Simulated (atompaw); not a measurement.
Building the PAW (atompaw) potential for erbium (Er) (PBE, scalar-relativistic).

* Element: Er
* Generator: atompaw 4.2.0.5
* Type: PAW
* Functional: PBE
* Relativity: scalar-relativistic
* Frozen core: [Kr] 4d10 5s2
* Valence charge: 20
* Reference configuration: 4f12 5p6 5d0 6s1.5 6p0.5
* Partial waves: 6s (bound): rc 3.00 bohr; 6s channel at 4.45 Ry: rc 3.00 bohr; 5p (bound): rc 2.65 bohr; 6p (bound): rc 3.00 bohr; 5d (bound, empty): rc 3.00 bohr; 5d channel at 1.6 Ry: rc 3.00 bohr; 4f (bound): rc 1.00 bohr; 4f channel at 0.7 Ry: rc 1.00 bohr
* Local potential: troulliermartins scheme with l = 4 at 0 Ry, radius 2.90 bohr
* Core correction: smooth core density matched at 1.75 bohr
* Augmentation charge: besselshape compensation charge, radius 2.25 bohr; PAW radius 3.00 bohr; waves and projectors: custom rrkj gramschmidtortho

Q: Is a potential produced?

A: No. atompaw 4.2.0.5 stopped with "atompaw: The overlap operator has at least one negative eigenvalue!": the overlap operator built from these waves and projectors is not positive definite.

Time and hardware: the atompaw run behind this lasted 15 s of wall time on one thread (processor not recorded).
